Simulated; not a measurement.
Reactions of C₃H₆O₂ (`CCC(=O)O`).

Isolated molecules relaxed with PBE0-D4/def2-TZVP; ΔE leaves out vibrations. CCSD(T)/CBS adds triple-zeta CCSD(T) − MP2 to the extrapolated MP2 energy (def2 sets, frozen cores). This one scheme is used for every species, atoms too. DFT in def2-TZVPP. No spin–orbit coupling; open shells (•) take unrestricted orbitals. Spin–orbit coupling would lower the free atoms: a little for C, O. One conformer a species, not always the lowest.

| reaction | CCSD(T)/CBS(def2) (kJ/mol) |
| --- | --- |
| `CCC(=O)O` + `OCF` → `COCF` + `CC(=O)O` | 44 |
| `CCC(=O)O` → `CC=C(O)O` | 113 |
| `CCC(=O)O` + CH₃SH → `CSC(=O)O` + `CC` | ? |
| `CCC(=O)O` → `[CH2]` (triplet) + `CC(=O)O` | ? |
| `CCC(=O)O` + CH₃OH → `COC(=O)O` + `CC` | -21 |
| `CCC(=O)O` → `COC(C)=O` | 44 |
| `CCC(=O)O` + `[OH][AlH2]` → `CC[O][AlH2]` + `O=CO` | 80 |
| `CCC(=O)O` → `O[C@@H]1C[C@@H]1O` | ? |
| `CCC(=O)O` + CH₃OH → `COCC(=O)O` + CH₄ | 40 |
| `CCC(=O)O` → 3 C• + 6 H• + 2 O• | 4590 |

Question: Fill in the missing values. (An estimate is asked.)

Answer: The calculation gave: `CCC(=O)O` + CH₃SH → `CSC(=O)O` + `CC`: +5.1 kJ/mol; `CCC(=O)O` → `[CH2]` (triplet) + `CC(=O)O`: +436.9 kJ/mol; `CCC(=O)O` → `O[C@@H]1C[C@@H]1O`: +196.4 kJ/mol.

Largest T1 diagnostic: 0.016, for `O=CO`.

Wall times of runs on species here (3 to 12 atoms): PBE0-D4/def2-TZVPP single point (18 runs), 0.25 to 4.9 s each; PBE0-D4/def2-TZVP vibrational analysis (16 runs), 1.7 s to 3.3 min each. They ran on 2 to 4 threads of various AMD EPYC, Arm Neoverse and Intel Xeon processors (where recorded). Some hosts were shared with other jobs. The program was a development build.
